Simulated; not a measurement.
Calculated with an electronic-structure code (gas phase, PBE0-D4/def2-TZVP geometries, no zero-point term in ΔE). CBS: MP2 limit from def2 TZ/QZ plus the TZ coupled-cluster correction, frozen cores. DFT in def2-TZVPP. B3LYP here is the variant with VWN-RPA as its local correlation; programs differ in this. HSE06 is defined as in plane-wave codes. For Ga outer-core shells are correlated without core-valence functions, which leaves a few kJ/mol of doubt a bond. Scalar relativity is left out up to krypton.

`C[C](=O)[GaH2]` + silanol → `CC(=O)O[SiH3]` + `[GaH3]`  (substitution at a C–Ga bond)

| level | ΔE (kcal/mol) | difference from CCSD(T)/CBS |
| --- | --- | --- |
| PBE0-D4 | -12.2 | -2.9 |
| B3LYP-D4 | -11.1 | -1.8 |
| r2SCANh-D4 | -12.5 | -3.2 |
| r2SCAN0-D4 | -13.3 | -4.0 |
| BHLYP-D4 | -13.3 | -4.0 |
| revPBE | -8.6 | 0.7 |
| PBE0 | -11.9 | -2.6 |
| r2SCAN0 | -13.1 | -3.8 |
| HSE06 | -11.8 | -2.5 |
| LC-ωPBE | -13.3 | -4.0 |
| CCSD(T)/def2-SVP | -17.0 | -7.7 |
| HF/def2-TZVPP | -16.2 | -6.9 |
| MP2/def2-TZVPP | -10.6 | -1.3 |
| SCS-MP2/def2-TZVPP | -11.0 | -1.7 |
| HF/def2-QZVPP | -16.2 | -6.9 |
| CCSD/CBS(def2) | -9.8 | -0.5 |
| CCSD(T)/CBS | -9.3 | 0 |

Largest T1 diagnostic among the species: 0.017.

At CCSD(T), def2-SVP lies −7.7 kcal/mol from the extrapolated value and def2-TZVPP −1.6 kcal/mol. From PBE to PBE0 (25 % exact exchange), in def2-TZVPP and without D4, ΔE moves by −2.2 kcal/mol. In def2-TZVPP, CCSD(T) changes the Hartree–Fock value by +5.3 kcal/mol (the triples alone add +0.5 kcal/mol) and MP2 changes it by +5.6 kcal/mol.

CCSD(T)/CBS has its own doubt, a few kJ/mol and more with outer-core shells, so smaller differences from it don't rank the levels.

Wall-clock times of runs on species here (4 to 11 atoms): PBE0-D4/def2-TZVPP single point (4 runs), 0.75 to 3.8 s each; r2SCAN0-D4/def2-TZVPP single point (4 runs), 1.4 to 7 s each; PBE0-D4/def2-TZVP relaxation (4 runs), 2.3 s to 1.7 min each; PBE0-D4/def2-TZVP vibrational analysis (4 runs), 14 s to 2.6 min each. They ran on 2 to 4 threads of Arm Neoverse V2 (where recorded). Some hosts were shared, so the times are rough. The program was a development build.
